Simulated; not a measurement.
CdCl2, triplet, at a GFN2-xTB geometry (such geometries of metal compounds can be far from the true shape) (a higher spin typed on purpose: for a closed-shell molecule this is an excited state) (core potentials on Cd). Base run: the program with SVWN5/def2-SVP.

The program was given this input:
Input:
```yaml
crystal:
  periodic: [false, false, false]
  atoms:
    - {symbol: Cd, position_ang: [-0.74733348, 0.29851729, -0.47268926]}
    - {symbol: Cl, position_ang: [1.83477169, -0.11884315, -0.37432263]}
    - {symbol: Cl, position_ang: [0.27534637, -0.72402919, 1.70897466]}
basis:
  gaussian:
    orbitals: def2-SVP
hamiltonian:
  xc: {name: SVWN5}
magnetization: {spin_polarized: true, initial_magnetization: 2}
```

Each row names what was changed in the base input (with any setting that the change needs).

```csv
change,ΔE vs base (eV),<S^2>
base,0.00,2.001
charge = 1; multiplicity = 4,10.33,3.752
charge = 0; multiplicity = 7,14.67,12.002
charge = 1; multiplicity = 4; reference = restricted open-shell,10.35,3.750
charge = 0; multiplicity = 1,0.44,0.000
charge = 0; multiplicity = 5,6.04,6.002
reference = restricted open-shell,0.02,2.000
charge = 0; multiplicity = 7; reference = restricted open-shell,14.70,12.000
charge = 2; multiplicity = 3,24.87,2.005
charge = -1; multiplicity = 2,-2.58,0.751
charge = 1; multiplicity = 2,8.91,0.753
```

All states are at the same geometry, so the differences are vertical. Another spin state of an ion may lie lower. Anions depend strongly on diffuse functions, and one that lies above the neutral species isn't bound at this level. A row whose <S^2> is well above S(S+1) is a mixture of spin states.
